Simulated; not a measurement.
Values are calculated unless marked as measured or tabulated.
Hs, 108 electrons, occupied as [Rn] 5f14 6d6 7s1 7d1 (not the ground configuration).

Level of theory: Dirac Kohn-Sham, PBEsol, spin-unpolarised, spherical densities, point nucleus; open shells fill j = l - 1/2 first (a radial shooting solver on a logarithmic mesh with Libxc functionals).

Energy parts (Ry):
part                        energy
total                  -85909.5262
kinetic                119975.4043
electron-nucleus      -235545.0817
Hartree                 30949.3213
exchange-correlation    -1289.1701

Orbitals (lengths in bohr, moments of r in powers of bohr; r(90%) holds 90 % of the orbital's charge):
| orbital | occ. | eigenvalue (Ry) | r(90%) | <r> | <1/r> | <r^2> | small-component weight |
|---|---|---|---|---|---|---|---|
| 1s1/2 | 2 | -12821.62 | 0.0198 | 0.01045 | 173.8 | 0.0001582 | 1.90e-01 |
| 2s1/2 | 2 | -2559.626 | 0.0692 | 0.04297 | 45.83 | 0.002268 | 4.63e-02 |
| 2p1/2 | 2 | -2476.867 | 0.0589 | 0.03383 | 45.49 | 0.001495 | 4.65e-02 |
| 2p3/2 | 4 | -1825.495 | 0.0759 | 0.04656 | 27.52 | 0.002648 | 3.59e-02 |
| 3s1/2 | 2 | -678.0783 | 0.169 | 0.1135 | 16.13 | 0.01493 | 1.62e-02 |
| 3p1/2 | 2 | -641.2683 | 0.161 | 0.1056 | 15.95 | 0.01318 | 1.61e-02 |
| 3p3/2 | 4 | -485.0175 | 0.193 | 0.1283 | 11.15 | 0.01918 | 1.30e-02 |
| 3d3/2 | 4 | -432.1438 | 0.171 | 0.1095 | 11.06 | 0.01409 | 1.29e-02 |
| 3d5/2 | 6 | -404.3601 | 0.179 | 0.1158 | 10.30 | 0.01562 | 1.22e-02 |
| 4s1/2 | 2 | -189.3668 | 0.350 | 0.2439 | 6.858 | 0.06742 | 6.23e-03 |
| 4p1/2 | 2 | -172.2126 | 0.349 | 0.2403 | 6.716 | 0.06602 | 6.11e-03 |
| 4p3/2 | 4 | -128.3566 | 0.407 | 0.2823 | 5.083 | 0.09062 | 4.91e-03 |
| 4d3/2 | 4 | -102.9474 | 0.405 | 0.2742 | 4.916 | 0.08664 | 4.68e-03 |
| 4d5/2 | 6 | -95.63213 | 0.421 | 0.2856 | 4.646 | 0.09376 | 4.43e-03 |
| 4f5/2 | 6 | -62.19746 | 0.405 | 0.2656 | 4.426 | 0.08154 | 4.08e-03 |
| 4f7/2 | 8 | -60.07947 | 0.412 | 0.2709 | 4.325 | 0.08471 | 3.97e-03 |
| 5s1/2 | 2 | -47.18640 | 0.685 | 0.4867 | 3.146 | 0.2652 | 2.30e-03 |
| 5p1/2 | 2 | -39.82473 | 0.706 | 0.4977 | 3.021 | 0.2786 | 2.18e-03 |
| 5p3/2 | 4 | -27.64631 | 0.826 | 0.5825 | 2.388 | 0.3810 | 1.70e-03 |
| 5d3/2 | 4 | -17.29628 | 0.900 | 0.6226 | 2.178 | 0.4398 | 1.46e-03 |
| 5d5/2 | 6 | -15.54865 | 0.938 | 0.6493 | 2.066 | 0.4781 | 1.36e-03 |
| 6s1/2 | 2 | -8.03801 | 1.45 | 1.026 | 1.354 | 1.173 | 6.28e-04 |
| 6p1/2 | 2 | -5.59386 | 1.59 | 1.113 | 1.229 | 1.390 | 5.30e-04 |
| 5f5/2 | 6 | -3.62083 | 1.22 | 0.7944 | 1.647 | 0.7425 | 9.11e-04 |
| 6p3/2 | 4 | -3.34985 | 1.97 | 1.367 | 0.9545 | 2.100 | 3.52e-04 |
| 5f7/2 | 8 | -3.29127 | 1.25 | 0.8154 | 1.602 | 0.7834 | 8.71e-04 |
| 7s1/2 | 1 | -0.88829 | 3.84 | 2.648 | 0.4808 | 7.884 | 9.00e-05 |
| 6d3/2 | 4 | -0.81434 | 2.95 | 1.930 | 0.6692 | 4.343 | 1.72e-04 |
| 6d5/2 | 2 | -0.66703 | 3.20 | 2.085 | 0.6172 | 5.088 | 1.46e-04 |
| 7p1/2 | 0 | -0.44226 | 4.91 | 3.308 | 0.3820 | 12.51 | 5.55e-05 |
| 7p3/2 | 0 | -0.26170 | 6.66 | 4.375 | 0.2876 | 22.17 | 3.20e-05 |
| 7d3/2 | 1 | -0.05242 | 15.5 | 10.62 | 0.1111 | 126.9 | 3.45e-06 |
| 7d5/2 | 0 | -0.05049 | 15.8 | 10.90 | 0.1080 | 133.0 | 3.37e-06 |

The highest occupied level is 7d3/2 at -0.713 eV. The configuration is held as typed, so some empty levels lie below it. Summed over all electrons, <r^2> = 196.9 bohr^2, which gives a Langevin (diamagnetic) susceptibility term of -156 x 10^-6 cm^3/mol.

Run on one thread of a shared host, so times are rough (Intel(R) Xeon(R) Platinum 8259CL CPU @ 2.50GHz): 0.4 s of CPU time, 0.4 s wall, 16 iterations on 2728 mesh points.
